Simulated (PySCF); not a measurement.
Method: PBE-D3(BJ)/def2-TZVP // PBE0-D3(BJ)/def2-TZVP run with PySCF.

```python
import json, numpy as np
from pyscf import gto, dft
from fastk import lowrank_exchange
atoms = """
C      2.658807    -0.183580    -0.770571
Si     1.311138     0.772382    -0.341692
Si    -0.323386     0.026453     1.124232
Si    -2.332166    -0.319415    -0.025044
H      3.409099     0.144620    -1.481521
H      2.827381    -1.160921    -0.332471
H      1.118636     2.100407    -0.976454
H     -0.535228     1.031250     2.203492
H      0.159309    -1.244046     1.730107
H     -2.138379    -1.369830    -1.058766
H     -3.415041    -0.741828     0.903309
H     -2.740170     0.944511    -0.694904
"""
def scf(charge, spin, dm0=None):
    mol = gto.M(atom=atoms, basis='def2-tzvp', ecp={}, charge=charge, spin=spin, verbose=4, max_memory=5040)
    mf = dft.KS(mol, xc='pbe').density_fit(auxbasis="def2-universal-jkfit")
    mf.disp = 'd3bj'
    mf.grids.level = 3
    mf.conv_tol = 1e-8
    mf.max_cycle = 60
    mf.kernel(dm0)
    if not mf.converged:
        mf = mf.newton().run(mf.mo_coeff, mf.mo_occ).undo_soscf()
    return mf
mf = scf(0, 0)
lowrank_exchange(mf)  # same exchange matrices as the stock routine, built faster for response steps
e, occ = np.ravel(mf.mo_energy), np.ravel(mf.mo_occ)
ev = 27.211386245988
occupied, empty = np.sort(e[occ > 0]) * ev, np.sort(e[occ == 0]) * ev
print("highest occupied levels (eV):", np.round(occupied[-6:], 3))
print("lowest empty levels (eV):", np.round(empty[:6], 3))
res = dict(converged=bool(mf.converged), energy=mf.e_tot, dispersion=float(mf.get_dispersion()) if mf.do_disp() else 0.0, nlc=bool(mf.do_nlc()), nao=mf.mol.nao, cycles=mf.cycles,
           occupied=occupied[-8:].tolist(), empty=empty[:8].tolist(), dipole=mf.dip_moment().tolist(), s2=float(mf.spin_square()[0]),
           mulliken=mf.mulliken_pop(verbose=3)[1].tolist(), meta_lowdin=mf.mulliken_meta(verbose=3)[1].tolist())
mf.grids = dft.gen_grid.Grids(mf.mol).set(level=1).build()  # coarser grid for the response steps
for singlet, n in ((True, 6), (False, 3)):
    td = mf.TDA(); td.singlet = singlet; td.nstates = n; td.conv_tol = 1e-4; td.kernel(); td.analyze(verbose=3)
    res["singlets" if singlet else "triplets"] = dict(e=(td.e * ev).tolist(), converged=np.ravel(td.converged).tolist(), f=td.oscillator_strength().tolist() if singlet else None)
dm = mf.make_rdm1()
res["vertical"] = []
for charge, spin in [(1, 1)]:
    ion = scf(charge, spin, np.array([dm / 2, dm / 2]) if dm.ndim == 2 else dm.sum(0))
    res["vertical"].append(dict(charge=charge, spin=spin, energy=ion.e_tot, converged=bool(ion.converged), s2=float(ion.spin_square()[0]), homo=float(np.ravel(ion.mo_energy)[np.ravel(ion.mo_occ) > 0].max() * ev)))
json.dump(res, open("result.json", "w"))
```

Output (fastk is a local helper that only speeds up exchange builds; the second block of atomic charges is the meta-Löwdin one):

```
nuclear repulsion = 245.464066468824
number of shells = 82
number of NR pGTOs = 299
number of NR cGTOs = 190
basis = def2-tzvp
ecp = {}

******** <class 'pyscf.df.df_jk.DFRKS'> ********
method = DFRKS
initial guess = minao
damping factor = 0
level_shift factor = 0
DIIS = <class 'pyscf.scf.diis.CDIIS'>
diis_start_cycle = 1
diis_space = 8
diis_damp = 0
SCF conv_tol = 1e-08
SCF conv_tol_grad = None
SCF max_cycles = 60
direct_scf = False
XC library pyscf.dft.libxc version 7.1.2
    S. Lehtola, C. Steigemann, M. J. T. Oliveira, and M. A. L. Marques,  SoftwareX 7, 1–5 (2018)
XC functionals = pbe
    J. P. Perdew, K. Burke, and M. Ernzerhof,  Phys. Rev. Lett. 77, 3865 (1996)
    J. P. Perdew, K. Burke, and M. Ernzerhof,  Phys. Rev. Lett. 78, 1396 (1997)
    J. P. Perdew, K. Burke, and M. Ernzerhof,  Phys. Rev. Lett. 77, 3865 (1996)
    J. P. Perdew, K. Burke, and M. Ernzerhof,  Phys. Rev. Lett. 78, 1396 (1997)
radial grids:
    Treutler-Ahlrichs [JCP 102, 346 (1995); DOI:10.1063/1.469408] (M4) radial grids

becke partition: Becke, JCP 88, 2547 (1988); DOI:10.1063/1.454033
grids dens level: 3
symmetrized grids: False
small_rho_cutoff = 0
Initial guess from minao.
tot grids = 150128
Calc dispersion correction with DFTD3.
Parameters: xc=pbe, version=d3bj, atm=False
init E= -910.722915730451
  HOMO = -0.275850171604688  LUMO = -0.125213926031996  gap/eV = 4.09902
cycle= 1 E= -910.754583833389  delta_E= -0.0317  |g|= 0.636  |ddm|= 2.56
  HOMO = -0.162049768478166  LUMO = -0.0460401657395536  gap/eV = 3.15678
cycle= 2 E= -910.02916945108  delta_E= 0.725  |g|= 1.42  |ddm|= 1.68
  HOMO = -0.213334163241345  LUMO = -0.0787773334292474  gap/eV = 3.66148
cycle= 3 E= -910.852713655365  delta_E= -0.824  |g|= 0.202  |ddm|= 1.51
  HOMO = -0.210925167427405  LUMO = -0.0939393787252527  gap/eV = 3.18335
cycle= 4 E= -910.868290961781  delta_E= -0.0156  |g|= 0.0852  |ddm|= 0.303
  HOMO = -0.203887808805128  LUMO = -0.0857060491191319  gap/eV = 3.21589
cycle= 5 E= -910.87131694308  delta_E= -0.00303  |g|= 0.0256  |ddm|= 0.111
  HOMO = -0.207535577333424  LUMO = -0.0883863095253652  gap/eV = 3.24222
cycle= 6 E= -910.871531247352  delta_E= -0.000214  |g|= 0.0051  |ddm|= 0.0296
  HOMO = -0.206953108626184  LUMO = -0.0879525015999185  gap/eV = 3.23817
cycle= 7 E= -910.871539998269  delta_E= -8.75e-06  |g|= 0.00172  |ddm|= 0.00673
  HOMO = -0.206976153846149  LUMO = -0.0879734776313974  gap/eV = 3.23823
cycle= 8 E= -910.871541054002  delta_E= -1.06e-06  |g|= 0.000419  |ddm|= 0.00191
  HOMO = -0.20696967539169  LUMO = -0.0879710106255978  gap/eV = 3.23812
cycle= 9 E= -910.871541120534  delta_E= -6.65e-08  |g|= 7.59e-05  |ddm|= 0.000437
  HOMO = -0.206971340022747  LUMO = -0.0879712186251282  gap/eV = 3.23816
cycle= 10 E= -910.87154112246  delta_E= -1.93e-09  |g|= 2.25e-05  |ddm|= 9.04e-05
  HOMO = -0.206972628745504  LUMO = -0.0879722643147005  gap/eV = 3.23816
Extra cycle  E= -910.871541122347  delta_E= 1.13e-10  |g|= 2.75e-05  |ddm|= 4.53e-05
converged SCF energy = -910.871541122347
highest occupied levels (eV): [-8.788 -8.577 -8.344 -7.754 -7.177 -5.632]
lowest empty levels (eV): [-2.394 -1.009 -0.691 -0.475 -0.266  0.154]
Calc dispersion correction with DFTD3.
Parameters: xc=pbe, version=d3bj, atm=False
Dipole moment(X, Y, Z, Debye): -0.59696,  0.14710,  0.28303
 ** Mulliken atomic charges  **
charge of    0C =     -0.40231
charge of    1Si =      0.11767
charge of    2Si =      0.00440
charge of    3Si =      0.03036
charge of    4H =      0.13800
charge of    5H =      0.13750
charge of    6H =     -0.00095
charge of    7H =     -0.00303
charge of    8H =      0.00110
charge of    9H =     -0.00401
charge of   10H =     -0.01011
charge of   11H =     -0.00862
 ** Mulliken atomic charges  **
charge of    0C =     -0.56289
charge of    1Si =      0.31843
charge of    2Si =      0.08538
charge of    3Si =      0.18686
charge of    4H =      0.14650
charge of    5H =      0.14471
charge of    6H =     -0.05792
charge of    7H =     -0.04759
charge of    8H =     -0.04274
charge of    9H =     -0.05583
charge of   10H =     -0.05663
charge of   11H =     -0.05828
tot grids = 44192

******** <class 'pyscf.tdscf.rks.TDA'> for <class 'pyscf.df.df_jk.DFRKS'> ********
nstates = 6 singlet
deg_eia_thresh = 1.000e-03
wfnsym = None
conv_tol = 0.0001
eigh lindep = 1e-12
eigh level_shift = 0
eigh max_cycle = 100

Excitation energies (eV)
[4.66259944 4.80588329 5.11711945 5.15308862 5.23548122 5.41695102]

** Singlet excitation energies and oscillator strengths **
Excited State   1:      4.66260 eV    265.91 nm  f=0.0317
Excited State   2:      4.80588 eV    257.98 nm  f=0.2138
Excited State   3:      5.11712 eV    242.29 nm  f=0.0958
Excited State   4:      5.15309 eV    240.60 nm  f=0.0163
Excited State   5:      5.23548 eV    236.82 nm  f=0.0068
Excited State   6:      5.41695 eV    228.88 nm  f=0.0064

******** <class 'pyscf.tdscf.rks.TDA'> for <class 'pyscf.df.df_jk.DFRKS'> ********
nstates = 3 triplet
deg_eia_thresh = 1.000e-03
wfnsym = None
conv_tol = 0.0001
eigh lindep = 1e-12
eigh level_shift = 0
eigh max_cycle = 100

Excitation energies (eV)
[2.45916282 4.44161639 4.47598082]

** Triplet excitation energies and oscillator strengths **
Excited State   1:      2.45916 eV    504.17 nm  f=0.0000
Excited State   2:      4.44162 eV    279.14 nm  f=0.0000
Excited State   3:      4.47598 eV    277.00 nm  f=0.0000

nuclear repulsion = 245.464066468824
number of shells = 82
number of NR pGTOs = 299
number of NR cGTOs = 190
basis = def2-tzvp
ecp = {}

******** <class 'pyscf.df.df_jk.DFUKS'> ********
method = DFUKS
initial guess = minao
damping factor = 0
level_shift factor = 0
DIIS = <class 'pyscf.scf.diis.CDIIS'>
diis_start_cycle = 1
diis_space = 8
diis_damp = 0
SCF conv_tol = 1e-08
SCF conv_tol_grad = None
SCF max_cycles = 60
direct_scf = False
number electrons alpha = 28  beta = 27
XC library pyscf.dft.libxc version 7.1.2
    S. Lehtola, C. Steigemann, M. J. T. Oliveira, and M. A. L. Marques,  SoftwareX 7, 1–5 (2018)
XC functionals = pbe
    J. P. Perdew, K. Burke, and M. Ernzerhof,  Phys. Rev. Lett. 77, 3865 (1996)
    J. P. Perdew, K. Burke, and M. Ernzerhof,  Phys. Rev. Lett. 78, 1396 (1997)
    J. P. Perdew, K. Burke, and M. Ernzerhof,  Phys. Rev. Lett. 77, 3865 (1996)
    J. P. Perdew, K. Burke, and M. Ernzerhof,  Phys. Rev. Lett. 78, 1396 (1997)
radial grids:
    Treutler-Ahlrichs [JCP 102, 346 (1995); DOI:10.1063/1.469408] (M4) radial grids

becke partition: Becke, JCP 88, 2547 (1988); DOI:10.1063/1.454033
grids dens level: 3
symmetrized grids: False
small_rho_cutoff = 0
tot grids = 150128
Calc dispersion correction with DFTD3.
Parameters: xc=pbe, version=d3bj, atm=False
init E= -910.871541122347
  alpha nocc = 28  HOMO = -0.206968977348588  LUMO = -0.0879699807631447
  beta  nocc = 27  HOMO = -0.263758843687727  LUMO = -0.206968977348588

WARN: HOMO -0.206968977348588 >= LUMO -0.206968977348588

cycle= 1 E= -910.508986034271  delta_E= 0.363  |g|= 0.24  |ddm|= 0.394
  alpha nocc = 28  HOMO = -0.427142401941326  LUMO = -0.344280695306182
  beta  nocc = 27  HOMO = -0.432952649989138  LUMO = -0.425306712303736
  HOMO = -0.427142401941  LUMO = -0.425306712304  gap/eV = 0.04995
cycle= 2 E= -909.907509458405  delta_E= 0.601  |g|= 0.867  |ddm|= 0.883
  alpha nocc = 28  HOMO = -0.45614804942363  LUMO = -0.290911814780127
  beta  nocc = 27  HOMO = -0.460626177497455  LUMO = -0.421866195915218
  HOMO = -0.456148049424  LUMO = -0.421866195915  gap/eV = 0.93286
cycle= 3 E= -910.557598390402  delta_E= -0.65  |g|= 0.0901  |ddm|= 0.716
  alpha nocc = 28  HOMO = -0.427772780458167  LUMO = -0.277792110322185
  beta  nocc = 27  HOMO = -0.431757443182364  LUMO = -0.407489672044075
  HOMO = -0.427772780458  LUMO = -0.407489672044  gap/eV = 0.55193
cycle= 4 E= -910.554720661261  delta_E= 0.00288  |g|=  0.1  |ddm|= 0.218
  alpha nocc = 28  HOMO = -0.438450169510657  LUMO = -0.276838729052461
  beta  nocc = 27  HOMO = -0.43870132702145  LUMO = -0.404540801564643
  HOMO = -0.438450169511  LUMO = -0.404540801565  gap/eV = 0.92272
cycle= 5 E= -910.564623675567  delta_E= -0.0099  |g|= 0.0218  |ddm|= 0.137
  alpha nocc = 28  HOMO = -0.436418011071338  LUMO = -0.277094960781479
  beta  nocc = 27  HOMO = -0.437549400908855  LUMO = -0.40340153928031
  HOMO = -0.436418011071  LUMO = -0.40340153928  gap/eV = 0.89842
cycle= 6 E= -910.564948359553  delta_E= -0.000325  |g|= 0.00919  |ddm|= 0.0315
  alpha nocc = 28  HOMO = -0.436859750344333  LUMO = -0.276084631761286
  beta  nocc = 27  HOMO = -0.437813453374577  LUMO = -0.402238827025855
  HOMO = -0.436859750344  LUMO = -0.402238827026  gap/eV = 0.94208
cycle= 7 E= -910.564989556345  delta_E= -4.12e-05  |g|= 0.00568  |ddm|= 0.0165
  alpha nocc = 28  HOMO = -0.436613722986981  LUMO = -0.276573809679338
  beta  nocc = 27  HOMO = -0.437831852758001  LUMO = -0.402377993581794
  HOMO = -0.436613722987  LUMO = -0.402377993582  gap/eV = 0.93160
cycle= 8 E= -910.565024831727  delta_E= -3.53e-05  |g|= 0.0014  |ddm|= 0.00756
  alpha nocc = 28  HOMO = -0.436579266980754  LUMO = -0.276589991222526
  beta  nocc = 27  HOMO = -0.437803089786991  LUMO = -0.402394185026917
  HOMO = -0.436579266981  LUMO = -0.402394185027  gap/eV = 0.93022
cycle= 9 E= -910.565026270071  delta_E= -1.44e-06  |g|= 0.000483  |ddm|= 0.00179
  alpha nocc = 28  HOMO = -0.436610438518648  LUMO = -0.276606907780305
  beta  nocc = 27  HOMO = -0.437846199202268  LUMO = -0.402404541352958
  HOMO = -0.436610438519  LUMO = -0.402404541353  gap/eV = 0.93079
cycle= 10 E= -910.565026433278  delta_E= -1.63e-07  |g|= 0.000158  |ddm|= 0.000635
  alpha nocc = 28  HOMO = -0.436605764910014  LUMO = -0.276600182983238
  beta  nocc = 27  HOMO = -0.437840267885835  LUMO = -0.402392861902424
  HOMO = -0.43660576491  LUMO = -0.402392861902  gap/eV = 0.93098
cycle= 11 E= -910.565026453724  delta_E= -2.04e-08  |g|= 6.57e-05  |ddm|= 0.000194
  alpha nocc = 28  HOMO = -0.436610232189838  LUMO = -0.276600420631745
  beta  nocc = 27  HOMO = -0.43784340368165  LUMO = -0.40238988645941
  HOMO = -0.43661023219  LUMO = -0.402389886459  gap/eV = 0.93118
cycle= 12 E= -910.565026457726  delta_E= -4e-09  |g|= 2.4e-05  |ddm|= 8.11e-05
  alpha nocc = 28  HOMO = -0.436618956553822  LUMO = -0.276601863767599
  beta  nocc = 27  HOMO = -0.437849820249011  LUMO = -0.402393177340375
  HOMO = -0.436618956554  LUMO = -0.40239317734  gap/eV = 0.93133
Extra cycle  E= -910.565026457043  delta_E= 6.82e-10  |g|= 3.62e-05  |ddm|= 6.33e-05
converged SCF energy = -910.565026457043  <S^2> = 0.75446771  2S+1 = 2.0044627
```

Cost: about 2.3 core-minutes (a rough figure).
